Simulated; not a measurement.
All-electron atom: Ir2+ in [Xe] 4f14 5d6 5f1 (not the ground configuration).

Calculated with a radial shooting solver on a logarithmic mesh with Libxc functionals: Dirac Kohn-Sham, LDA (Slater exchange, Perdew-Wang correlation), spin-unpolarised, spherical densities, finite nucleus; open shells are shared between the two j in proportion to 2j + 1; Fermi nuclear charge, rms radius 5.4032 fm.

Energy parts (hartree):
| part | energy |
|---|---|
| total | -17842.6020 |
| kinetic | 20315.5574 |
| electron-nucleus | -44708.5165 |
| Hartree | 6888.1622 |
| exchange-correlation | -337.8051 |

Orbitals (lengths in bohr, moments of r in powers of bohr; r(90%) holds 90 % of the orbital's charge):
| orbital | occ. | eigenvalue (hartree) | r(90%) | <1/r> | small-component weight |
|---|---|---|---|---|---|
| 1s1/2 | 2 | -2791.011 | 0.0319 | 92.06 | 8.49e-02 |
| 2s1/2 | 2 | -488.7563 | 0.114 | 22.54 | 1.94e-02 |
| 2p1/2 | 2 | -468.5257 | 0.100 | 22.52 | 1.95e-02 |
| 2p3/2 | 4 | -408.7813 | 0.111 | 18.58 | 1.74e-02 |
| 3s1/2 | 2 | -115.0251 | 0.280 | 8.274 | 6.43e-03 |
| 3p1/2 | 2 | -105.9058 | 0.271 | 8.194 | 6.38e-03 |
| 3p3/2 | 4 | -92.82760 | 0.293 | 7.171 | 5.79e-03 |
| 3d3/2 | 4 | -77.48802 | 0.265 | 7.070 | 5.68e-03 |
| 3d5/2 | 6 | -74.65906 | 0.272 | 6.833 | 5.51e-03 |
| 4s1/2 | 2 | -25.26205 | 0.608 | 3.495 | 2.16e-03 |
| 4p1/2 | 2 | -21.40914 | 0.621 | 3.387 | 2.07e-03 |
| 4p3/2 | 4 | -18.30678 | 0.669 | 3.029 | 1.84e-03 |
| 4d3/2 | 4 | -11.96399 | 0.706 | 2.823 | 1.64e-03 |
| 4d5/2 | 6 | -11.38794 | 0.723 | 2.739 | 1.58e-03 |
| 4f5/2 | 6 | -3.31008 | 0.861 | 2.335 | 1.20e-03 |
| 4f7/2 | 8 | -3.19518 | 0.874 | 2.302 | 1.17e-03 |
| 5s1/2 | 2 | -4.54618 | 1.40 | 1.399 | 5.26e-04 |
| 5p1/2 | 2 | -3.32500 | 1.53 | 1.274 | 4.47e-04 |
| 5p3/2 | 4 | -2.81368 | 1.68 | 1.146 | 3.81e-04 |
| 5d3/2 | 2.4 | -1.18190 | 2.32 | 0.8515 | 2.17e-04 |
| 5d5/2 | 3.6 | -1.12852 | 2.39 | 0.8235 | 2.04e-04 |
| 5f5/2 | 0.428571 | -0.23708 | 7.75 | 0.2327 | 1.43e-05 |
| 5f7/2 | 0.571429 | -0.23676 | 7.76 | 0.2319 | 1.42e-05 |
| 6s1/2 | 0 | -0.96539 | 3.48 | 0.5283 | 9.37e-05 |
| 6p1/2 | 0 | -0.70111 | 4.14 | 0.4465 | 6.84e-05 |
| 6p3/2 | 0 | -0.63715 | 4.47 | 0.4099 | 5.96e-05 |
| 6d3/2 | 0 | -0.34746 | 6.69 | 0.2740 | 2.96e-05 |
| 6d5/2 | 0 | -0.34159 | 6.80 | 0.2693 | 2.89e-05 |
| 6f5/2 | 0 | -0.13007 | 13.9 | 0.1483 | 9.53e-06 |
| 6f7/2 | 0 | -0.12981 | 13.9 | 0.1477 | 9.47e-06 |

The highest occupied level is 5f7/2 at -6.442 eV. The configuration is held as typed, so some empty levels lie below it. Summed over all electrons, <r^2> = 67.97 bohr^2, which gives a Langevin (diamagnetic) susceptibility term of -53.8 x 10^-6 cm^3/mol. The density falls to 0.001 e/bohr^3 at r = 4.25 bohr. The electron density at the nucleus is 1.813e+06 e/bohr^3.

Cost: the calculation behind this took 0.27 s on one thread (processor not recorded).
